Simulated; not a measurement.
`C=C[Si](F)(F)Cl` + HI → `F[Si](F)(Cl)I` + `C=C` at 400 K and 1 bar (ligand exchange at the Si–C bond).

Isolated molecules relaxed with PBE0-D4/def2-TZVP; ΔE leaves out vibrations. CCSD(T)/CBS adds triple-zeta CCSD(T) − MP2 to the extrapolated MP2 energy (def2 sets, frozen cores). This one scheme is used for every species. Elements past krypton have def2 core potentials. For I outer-core shells are correlated without core-valence functions, which leaves a few kJ/mol of doubt a bond. One conformer a species, not always the lowest.

| species | CCSD(T)/CBS energy (Eh) | H − E (kJ/mol) | S (J/(mol·K)) |
| --- | --- | --- | --- |
| `C=C[Si](F)(F)Cl` | -1026.53542 | 167.2 | 390.5 |
| HI | -298.03592 | 25.7 | 215.0 |
| `F[Si](F)(Cl)I` | -1246.11308 | 51.4 | 375.9 |
| `C=C` | -78.48111 | 149.4 | 232.7 |

H − E and S are ideal-gas, rigid-rotor, harmonic terms from PBE0-D4/def2-TZVP, for one conformer and one mirror image of each species. 1 Eh = 2625.50 kJ/mol, R = 8.31446 J/(mol·K).

Q: By hand: ΔE, ΔH, ΔS and ΔG.

A: ΔE = (-1246.11308) + (-78.48111) − (-1026.53542) − (-298.03592) = -0.02285 Eh = -60.0 kJ/mol. Δ(H − E) = 51.4 + 149.4 − 167.2 − 25.7 = 7.9, so ΔH = -52.1 kJ/mol. ΔS = 375.9 + 232.7 − 390.5 − 215.0 = 3.1 J/(mol·K). ΔG = -52.1 − 400 × (3.1)/1000 = -53.3 kJ/mol.

Q: By hand: the equilibrium constant, and the temperature at which ΔG would vanish if ΔH and ΔS stayed fixed.

A: log₁₀ K = −ΔG/(RT ln 10) = 7.0. ΔH and −TΔS have one sign here, so there is no such temperature.

The number of gas molecules stays the same, so ΔS is small and ΔH decides. A doubt of 5 kJ/mol in ΔE shifts log₁₀ K by 0.7 here. Other conformers and mirror images would add mixing entropy, several J/(mol·K) or more a flexible species. These are equilibria of isolated gas molecules and say nothing of rates. Largest T1 diagnostic: 0.011 (customary marks: 0.02 for closed shells, 0.045 for open ones).

ΔS is within the doubt of such terms, so its sign, and with it that verdict, could turn.

Wall times of runs on species here (2 to 9 atoms): PBE0-D4/def2-TZVP relaxation (4 runs), 2 to 34 s each; PBE0-D4/def2-TZVP vibrational analysis (4 runs), 3.6 s to 3 min each. They ran on 2 to 4 threads of AMD EPYC 7R13 (where recorded). Some hosts were shared with other jobs. The program was a development build.
